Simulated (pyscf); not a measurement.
cyclic H₄As₂Si (SMILES [SiH2]1[AsH][AsH]1) -> H₂Si=As–AsH₂ (rearrangement; singlet surface; As–H, As–Si broken, As–H formed). Optimised with ωB97X-D3(BJ)/def2-SVP in PySCF. MP2 and CC: frozen core, UHF for open shells. ΔMP2 is the change of the MP2 total energy from the triple- to the quadruple-zeta basis. Energies in kcal/mol from the reactant's lowest minimum found.

```tsv
level	barrier	reaction energy
ωB97X-D3(BJ)/def2-TZVP	68.7	+23.1
r²SCAN/def2-TZVP	60.4	+21.2
PBE0-D3(BJ)/def2-TZVP	61.2	+21.7
M06-2X/def2-TZVP	61.2	+21.1
HF/def2-TZVP	___	+18.6
CCSD/def2-TZVPP	64.9	+19.5
CCSD(T)/def2-TZVPP + ΔMP2(QZVPP)	___	___
```

Task: Fill in the missing entries.

Result: 
- HF/def2-TZVP, barrier: 74.6
- CCSD(T)/def2-TZVPP + ΔMP2(QZVPP), barrier: 60.5
- CCSD(T)/def2-TZVPP + ΔMP2(QZVPP), reaction energy: +19.6

On the reactant side the descent ends in the cis isomer (both As–H bonds on the same side of the ring; no frequency run), 1.9 kcal/mol over the lowest minimum found, which is the trans isomer, and 66.8 kcal/mol under the saddle at ωB97X-D3(BJ)/def2-TZVP. This is the saddle that the search found; another between the same sides may lie lower. The CCSD(T) − MP2 part came from the unnamed code, without density fitting, on the same reference. The frozen core leaves the outer d or s,p core shells of the metals and heavy elements correlated in the MP2 and CC values, and def2-TZVPP describes them poorly, which can shift differences by a few kcal/mol. Elements up to Kr have no core potential and no relativistic terms here.
